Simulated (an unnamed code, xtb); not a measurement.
# Ranking isomers of CH7LiOSi2

3 gas-phase structures of CH7LiOSi2, found in a search over its isomers (lower ones may exist). Each was relaxed with GFN2-xTB; where two conformers were screened, the lower at r2SCAN-D4/def2-SVP is listed:

A. a singlet given by its coordinates
B. a singlet given by its coordinates
C. `[Li][CH2][SiH2]O[SiH3]`, a singlet

A (Å):

```tsv
atom	x (Å)	y (Å)	z (Å)
C	1.6781	0.5564	-1.3016
Li	-0.2101	-2.7863	-0.4445
O	-0.0208	-1.7334	-1.6543
Si	0.6100	-0.5286	-2.4627
Si	2.8855	-0.4330	-0.2668
H	1.4810	-1.0259	-3.5428
H	-0.4445	0.3325	-3.0259
H	2.2084	1.2964	-1.8971
H	1.0119	1.1135	-0.6418
H	2.1618	-1.5311	0.4590
H	3.5416	0.3868	0.7647
H	3.9420	-1.0504	-1.0749
```

Close contacts (Å): C1–Si4 1.91, C1–Si5 1.87, Li2–O3 1.61, O3–Si4 1.58, C1–H8 1.09, C1–H9 1.09, Si4–H6 1.47, Si4–H7 1.47, Si5–H10 1.50, Si5–H11 1.47, Si5–H12 1.47.

B (Å):

```yaml
atoms:
  - { symbol: C, position_ang: [-0.5794, -0.5120, 0.7841] }
  - { symbol: Li, position_ang: [-3.9392, 0.3094, 2.5017] }
  - { symbol: O, position_ang: [-3.1528, 0.8637, 0.5836] }
  - { symbol: Si, position_ang: [-2.4825, -0.7605, 0.8966] }
  - { symbol: Si, position_ang: [-2.8475, 1.9183, -0.5944] }
  - { symbol: H, position_ang: [-2.7180, -1.3916, -0.4439] }
  - { symbol: H, position_ang: [-0.2153, 0.1657, 1.5550] }
  - { symbol: H, position_ang: [-0.2818, -0.0983, -0.1794] }
  - { symbol: H, position_ang: [-0.0571, -1.4569, 0.9121] }
  - { symbol: H, position_ang: [-1.5490, 2.5573, -0.3629] }
  - { symbol: H, position_ang: [-3.9339, 2.8973, -0.4745] }
  - { symbol: H, position_ang: [-2.8715, 1.2770, -1.9078] }
```

Close contacts (Å): C1–Si4 1.92, Li2–O3 2.15, Li2–Si4 2.42, O3–Si4 1.78, O3–Si5 1.61, C1–H7 1.09, C1–H8 1.09, C1–H9 1.09, Si4–H6 1.50, Si5–H10 1.47, Si5–H11 1.47, Si5–H12 1.46.

**Question.** Make a reasoned guess at their ranking by r2SCAN-D4/def2-SVP single-point energy.

**Answer.** Calculated order at r2SCAN-D4/def2-SVP: A (0.0), B (81.5), C (109.5) kJ/mol.

Energies above the lowest of each column, in kJ/mol:

```
structure  GFN2-xTB  HF/STO-3G  r2SCAN-D4/def2-SVP
        A       0.0        0.0                 0.0
        B      21.4       18.9                81.5
        C      81.7      233.7               109.5
```

Every level run on A puts it lowest or level with the lowest. Some further structures that were screened fall inside this span and aren't listed. Flexible structures stand in one conformer each, not always the lowest. No reliable frequencies are at hand for these structures.

Programs: unnamed code, xtb 6.7.1.

Wall times with 12 atoms in the input: unnamed code (10 runs), 0.29 s to 2.7 min each. They ran on 2 threads of Intel Xeon at 2.7 GHz. The hosts were shared with other jobs. The unnamed code was a development build.
